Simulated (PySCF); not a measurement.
This PySCF input asks for the NMR shieldings of `InChI=1S/C6H13FSi/c1-4-6(7)8-5(2)3/h6H,2,4,8H2,1,3H3/t6-/m0/s1`; the geometry comes from GFN2-xTB.

```python
import basis_set_exchange as bse
import numpy as np
from pyscf import gto, dft
from pyscf.prop import nmr

atoms = """
C     1.909369    1.967866    0.345920
C     1.623359    0.885019   -0.366705
C     1.460175    0.954148   -1.856284
Si    1.378928   -0.809371    0.432910
C    -0.459457   -1.327683    0.161050
F    -0.632075   -1.601079   -1.197713
C    -1.467896   -0.265710    0.578583
C    -2.909148   -0.737352    0.417379
H     2.032106    2.939126   -0.110725
H     2.038155    1.930880    1.414729
H     1.529669    1.979048   -2.216005
H     2.233384    0.359508   -2.341330
H     0.499861    0.538782   -2.156709
H     1.605847   -0.751781    1.880378
H     2.214916   -1.825121   -0.212589
H    -0.689199   -2.274179    0.664975
H    -1.305848    0.627896   -0.027844
H    -1.270550   -0.005165    1.620176
H    -3.096501   -1.018477   -0.616477
H    -3.101414   -1.603177    1.047990
H    -3.602601    0.053763    0.693293
"""
names = dict.fromkeys(["C", "Si", "F", "H"], "pcSseg-1")
basis = {el: gto.basis.parse(bse.get_basis(n, elements=[el], fmt="nwchem")) for el, n in names.items()}
mol = gto.M(atom=atoms, basis=basis, charge=0, verbose=0)
mf = dft.RKS(mol, xc="PBE0")
mf.grids.level = 2
mf.grids.alignment = dft.numint.BLKSIZE   # the property module wants whole blocks of grid points
mf.conv_tol = 1e-9
mf.kernel()

calc = nmr.RKS(mf)   # GIAO
C = mf.mo_coeff
Co = C[:, mf.mo_occ > 0]
resp = mf.gen_response(singlet=True, hermi=2)
def vind(x):   # induced exchange potential for any number of trial vectors
    d = np.einsum("pi,xij,qj->xpq", C, 2 * x.reshape(-1, C.shape[1], Co.shape[1]), Co, optimize=True)
    return np.einsum("xpq,pi,qj->xij", resp(d - d.transpose(0, 2, 1)), C, Co, optimize=True).ravel()
mo1, _ = nmr.rhf.solve_mo1(calc, with_cphf=vind)
sigma = calc.kernel(mo1)
for i, s in enumerate(sigma):   # ppm
    print("%2d %-2s %9.2f" % (i, mol.atom_pure_symbol(i), np.trace(s) / 3))
```

Problem. What does it print?

Solution. 
```
 0 C      49.84
 1 C      36.54
 2 C     158.96
 3 Si    388.94
 4 C      93.10
 5 F     427.42
 6 C     156.20
 7 C     172.64
 8 H      25.57
 9 H      26.01
10 H      29.80
11 H      29.59
12 H      29.35
13 H      27.59
14 H      27.09
15 H      26.99
16 H      29.86
17 H      30.44
18 H      30.02
19 H      30.89
20 H      30.53
```

These numbers come from an equivalent density-fitted implementation of the same equations, which agrees with the script to about 0.01 ppm for H and up to a few tenths of a ppm for heavy atoms, so last digits may differ.

Problem. Turn these shieldings into chemical shifts. Shifts are taken against calculated references (same method and geometry level): TMS for ¹³C (σref 186.93) and ²⁹Si (σref 349.16) and ¹H (σref 31.72); ¹⁹F (σref 170.95) against CFCl3.

Solution. Averaging equivalent atoms: C 1: 150.4; C 0: 137.1; C 4: 93.8; C 6: 30.7; C 2: 28.0; C 7: 14.3; Si 3: -39.8; F 5: -256.5; H 8: 6.15; H 9: 5.70; H 15: 4.72; H 14: 4.62; H 13: 4.12; H 10/11/12: 2.14; H 16: 1.86; H 17: 1.27; H 18/19/20: 1.24 ppm. Unscaled 19F shifts against computed CFCl3 carry errors that often reach 10 to 50 ppm.

Size and cost of the density-fitted run: 208 basis functions, 26 s wall time on 1 thread of an Intel Xeon 6975P-C, shared host; peak memory 0.92 GiB.
